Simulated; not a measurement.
## A basis-limit estimate, worked out

An elementary step of C$_{3}$H$_{15}$NOSi, closed shell (C₃H₁₀Si (C[SiH](C)C) + H₂O + NH₃ → C₃H₁₁NSi (C[Si](C)(C)N) + H₂O + H₂; Si–H, H–N, H–O broken or loosened, Si–N, H–H, H–O formed or tightened). “Start” and “end” are the PBE0-D4/def2-TZVP structures reached by relaxing down either side of its saddle point, with the molecules still in contact.

Program: an electronic-structure code. Basis: def2-TZVPP and def2-QZVPP. Cores are frozen in the correlated methods.

Energies in eV:

| quantity | end | start |
| --- | --- | --- |
| Hartree–Fock, triple zeta (X = 3) | -14714.31787 | -14714.08934 |
| Hartree–Fock, quadruple zeta (X = 4) | -14714.91491 | -14714.67556 |
| MP2 correlation, X = 3 | -32.19765 | -31.99486 |
| MP2 correlation, X = 4 | -34.41899 | -34.19953 |
| CCSD(T) correlation, X = 3 | -35.32951 | -35.20104 |

Question: Work out the step energy at the basis limit: extrapolate Hartree–Fock as E(X) = E∞ + A exp(−7.88 √X) and the MP2 correlation as E(X) = E∞ + B X^−2.97 (the exponents that Neese and Valeev fitted for def2-TZVPP and QZVPP), then add CCSD(T) − MP2 in triple zeta.

Answer: Each step is linear, so take the differences first (end − start): Hartree–Fock -0.22853 (X = 3) and -0.23935 (X = 4); MP2 correlation -0.20279 and -0.21946; CCSD(T) correlation -0.12847.
Two points give E∞ = E(4) + w [E(4) − E(3)], with w = 1/(exp(7.88 (2 − √3)) − 1) = 0.1377 for Hartree–Fock and w = 1/((4/3)^2.97 − 1) = 0.7407 for the correlation.
Hartree–Fock: -0.23935 + 0.1377 × (-0.01082) = -0.2408 eV.
MP2 correlation: -0.21946 + 0.7407 × (-0.01667) = -0.2318 eV.
CCSD(T) − MP2: -0.12847 − (-0.20279) = 0.0743 eV.
Sum: -0.2408 + (-0.2318) + 0.0743 = -0.3983 eV, or -9.18 kcal/mol. Plain CCSD(T) in triple zeta gives -0.3570 eV, so the larger basis shifts the result by -0.0413 eV.

No T1 diagnostic of these runs exceeds 0.011.

For scale, one of the runs: CCSD(T)/def2-TZVPP, 407 basis functions, launched by `dft run in.yaml --threads 4 --pin off --events-out ev --progress --plain --max-ram 66560MiB --backend cuda --devices 0, --max-vram 37GiB`. The run took 33 s on 4 CPU threads of an AMD EPYC 7R13 and a share of one NVIDIA H100 (shared host), with 0.88 GiB of host memory at its peak.
